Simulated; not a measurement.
Reactions of `C[SiH2]BCCl`.

Program: an electronic-structure code. Geometries: PBE0-D4/def2-TZVP. ΔE: electronic, gas phase. CCSD(T)/CBS is the MP2 limit (def2-TZVPP, def2-QZVPP) plus CCSD(T) − MP2 in def2-TZVPP, frozen cores. This one scheme is used for every species. Double bonds are as drawn, so ΔE can hold a change between cis and trans. Triplets are unrestricted, without spin–orbit coupling. One conformer a species, not always the lowest. Close contacts that the SMILES don't draw, and that count in the energies: Cl···B 2.17 Å in `C[SiH2]BCCl`.

Order these by ΔE at CCSD(T)/CBS, lowest first. (Best estimate.)
A. `C[SiH2]BCCl` + `[SiH3]/C=C\S` → `C[SiH2]BS` + `[SiH3]/C=C\CCl`
B. `C[SiH2]BCCl` + `BB(C)Cl` → `C[SiH2]BCl` + `BB(C)CCl`
C. `C[SiH2]BCCl` → `CC([SiH3])BCl`
D. `C[SiH2]BCCl` + H₂ → `BCCl` + `C[SiH3]`
E. `C[SiH2]BCCl` → `C[SiH2]BCl` + `[CH2]` (triplet)
F. `C[SiH2]BCCl` + `NC=O` → `NC(=O)CCl` + `B[SiH2]C`
G. `C[SiH2]BCCl` → `BCCl` + `C[SiH]`
H. `C[SiH2]BCCl` + HCl → `C[SiH2]BCl` + `CCl`

C (-1.45 eV), A (-1.05 eV), H (-0.86 eV), D (-0.26 eV), B (+0.07 eV), F (+0.36 eV), G (+2.36 eV), E (+3.38 eV).

Largest T1 diagnostic: 0.016, for `NC=O`.

Wall-clock times of runs on species here (2 to 13 atoms): PBE0-D4/def2-TZVPP single point (18 runs), 0.05 to 5.5 s each; PBE0-D4/def2-TZVP vibrational analysis (16 runs), 0.15 s to 3.4 min each. They ran on 2 to 4 threads of various AMD EPYC, Arm Neoverse and Intel Xeon processors (where recorded). Some hosts were shared, and the program was a development build.
